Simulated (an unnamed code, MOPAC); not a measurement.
As7In7H20 nanodot, neutral singlet in the gas phase. In the def2 sets core potentials replace the inner electrons of In. The geometry has C3v symmetry (within 0.05 Å) and had no frequency check at the DFT level, so a distortion to lower symmetry isn't ruled out.

Cartesian coordinates (Å):
```xyz
34

As    -2.2908     0.6481     0.6481
In    -0.9013    -0.9010     2.2800
In    -0.9013     2.2800    -0.9010
As     0.6481    -2.2904     0.6483
As     0.6481     0.6483    -2.2904
In     2.2798    -0.9011    -0.9011
In    -4.1046    -0.8416    -0.8416
As    -2.1715    -2.1717    -2.1717
In    -0.8414    -4.1044    -0.8413
In    -0.8414    -0.8413    -4.1044
As     0.8142     0.8142     3.6427
As     0.8142     3.6427     0.8142
In     2.5447     2.5443     2.5443
As     3.6430     0.8140     0.8140
H     -3.0377     1.5933     1.5933
H     -1.7313    -1.7310     3.5635
H     -1.7313     3.5635    -1.7310
H      1.5935    -3.0370     1.5937
H      1.5935     1.5937    -3.0370
H      3.5632    -1.7314    -1.7314
H     -4.8552     0.3449    -1.8724
H     -4.8552    -1.8724     0.3449
H     -3.0566    -3.0571    -3.0571
H      0.3452    -4.8551    -1.8719
H     -1.8721    -4.8549     0.3452
H      0.3452    -1.8719    -4.8551
H     -1.8721     0.3452    -4.8549
H      0.0354     1.6374     4.6699
H      1.6369     0.0354     4.6702
H      0.0354     4.6699     1.6374
H      1.6369     4.6702     0.0354
H      3.5453     3.5448     3.5448
H      4.6703     0.0351     1.6369
H      4.6703     1.6369     0.0351
```
Charge 0, multiplicity 1.

All levels are single points at this geometry (PBE-D3(BJ)/def2-SVP); Pople sets use spherical d functions. Orbital energies aren't observables, and empty levels follow the basis.

```json
[
 {"level": "PBE-D3(BJ)/def2-SVP in the unnamed code", "HOMO (eV)": "-5.64", "LUMO (eV)": "-2.43", "gap (eV)": "3.22", "dipole (D)": "9.81", "vertical IE, Delta-SCF (eV)": "7.37"},
 {"level": "PBE0-D3(BJ)/def2-SVP in the unnamed code", "HOMO (eV)": "-6.59", "LUMO (eV)": "-1.67", "gap (eV)": "4.92", "dipole (D)": "10.49", "vertical IE, Delta-SCF (eV)": "7.79"},
 {"level": "AM1 in MOPAC", "HOMO (eV)": "-10.33", "LUMO (eV)": "-6.16", "gap (eV)": "4.17", "dipole (D)": "20.26", "vertical IE, Delta-SCF (eV)": "–"},
 {"level": "PM3 in MOPAC", "HOMO (eV)": "-10.38", "LUMO (eV)": "-4.55", "gap (eV)": "5.82", "dipole (D)": "15.88", "vertical IE, Delta-SCF (eV)": "–"},
 {"level": "PM6 in MOPAC", "HOMO (eV)": "-8.27", "LUMO (eV)": "-0.77", "gap (eV)": "7.50", "dipole (D)": "4.34", "vertical IE, Delta-SCF (eV)": "–"},
 {"level": "PM7 in MOPAC", "HOMO (eV)": "-8.36", "LUMO (eV)": "-2.38", "gap (eV)": "5.98", "dipole (D)": "16.04", "vertical IE, Delta-SCF (eV)": "–"}
]
```

The unnamed code is an electronic-structure program.
